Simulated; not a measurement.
Results of a calculation; reference values are marked as such.
Species: neutral livermorium. Configuration: [Rn] 5f14 6d10 7s2 7p3 7d1 (a chosen configuration; the ground configuration is not known). Level of theory: scalar-relativistic Kohn-Sham, PBE, spin-polarised, spherical densities, point nucleus; open shells are filled with parallel spins first (spin-orbit coupling, left out, can overturn this in heavy ions) (a radial shooting solver on a logarithmic mesh with Libxc functionals).

Radial electron density D(r) = 4 pi r^2 rho(r):

```
   r/bohr * D(r) (the largest magnitude, 247, reaches the edge; | marks zero)
 0.002095 |                                 *
 0.002498 |                                    *
 0.002979 |                                       *
 0.003552 |                                        *
 0.004236 |                                         *
 0.005051 |                                         *
 0.006023 |                                        *
 0.007124 |                                      *
 0.008496 |                                   *
  0.01013 |                                 *
  0.01208 |                                 *
   0.0144 |                                    *
  0.01718 |                                        *
  0.02048 |                                               *
  0.02442 |                                                    *
  0.02912 |                                                      *
  0.03473 |                                                    *
  0.04141 |                                              *
  0.04899 |                                           *
  0.05841 |                                            *
  0.06965 |                                                 *
  0.08306 |                                                      *
  0.09904 |                                                   *
   0.1181 |                                           *
   0.1408 |                                     *
   0.1679 |                                       *
   0.2002 |                                          *
   0.2388 |                                     *
   0.2825 |                           *
   0.3368 |                  *
   0.4016 |                 *
   0.4789 |                  *
   0.5711 |               *
    0.681 |           *
    0.812 |       *
   0.9683 |     *
    1.155 |    *
    1.377 |  *
    1.642 | *
    1.942 |*
    2.316 |*
    2.762 *
    3.293 *
    3.927 *
    4.682 *
    5.583 *
    6.658 *
    7.939 *
    9.467 *
     11.2 *
    13.35 *
    15.92 *
    18.99 *
    22.64 *
```

D(r) has 5 maxima, at r = 0.00448, 0.0289, 0.0858, 0.200, 0.460 bohr, and minima at 0.0112, 0.0518, 0.145, 0.380 bohr, inside which lie 1.76, 10.38, 30.13, 62.93 electrons.

Timing: the run behind this took 0.61 s on one thread (processor not recorded).
